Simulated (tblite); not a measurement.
Compound: C₅H₁₁GeNO.
Structure used (GFN2-xTB), in Å, numbered top down from 1:
```xyz
19
C5H11GeNO angstrom
C      3.347   -0.194    0.670
C      2.361   -0.630   -0.387
O      2.694   -1.222   -1.389
C      0.955   -0.272   -0.098
C     -0.039   -0.579   -0.930
Ge    -1.938   -0.146   -0.596
C     -2.200    1.794   -0.376
N     -2.605   -0.926    0.912
H      4.354   -0.487    0.389
H      3.300    0.887    0.787
H      3.086   -0.649    1.624
H      0.772    0.258    0.828
H      0.228   -1.110   -1.835
H     -2.759   -0.741   -1.712
H     -1.568    2.173    0.424
H     -1.948    2.327   -1.287
H     -3.235    2.007   -0.125
H     -2.540   -1.933    0.963
H     -2.276   -0.548    1.790
```

Calculated harmonic vibrations of the isolated species, GFN2-xTB (tblite), most abundant isotopes, no scaling. Errors from tens to a few hundred cm⁻¹ against measured bands are possible. Modes of hydrogen on germanium can be 10 to 20 % off. One conformer, not necessarily the lowest. The optimisation stopped once no atom felt more than 0.01 eV/Å.

Lowest wavenumbers of the output (negative numbers stand for imaginary wavenumbers):
```
mode    cm-1
  1     -22.8
  2      64.9
  3      71.3
  4      80.9
  5     107.0
  6     124.4
  7     157.2
  8     178.7
  9     195.8
 10     206.3
 11     241.2
 12     377.4
 13     517.2
 14     535.6
 15     544.5
```

Task: Is this structure a minimum?

Result: Not by this Hessian. 1 mode is imaginary beyond 20i (23i cm⁻¹), so at this level the point lies at or near a first-order saddle. The curvature is small, so loose convergence or finite differences may be the whole cause.

Task: Which atoms move in the imaginary mode?

Result: 23i: O3 (ketone oxygen) 22 %, C1 (methyl carbon next to a carbonyl) 15 %, C7 (sp3 carbon bound to germanium) 14 %, N8 (nitrogen bonded to Ge and 2 H) 13 %. These are shares of the mass-weighted motion.

Task: What is the remedy?

Result: Step along that mode in both directions, optimise again with tighter thresholds and repeat the frequencies. The zero-point energy of this point (91.0 kcal/mol) counts the 50 real modes alone, and thermal corrections from it aren't those of a minimum.

Run time: the GFN2-xTB harmonic vibrations run behind this (19 atoms in its input) needed 1.2 s of wall time on one thread of Arm Neoverse N1, with a peak memory of 0.18 GiB. The host was shared, so the time is rough.
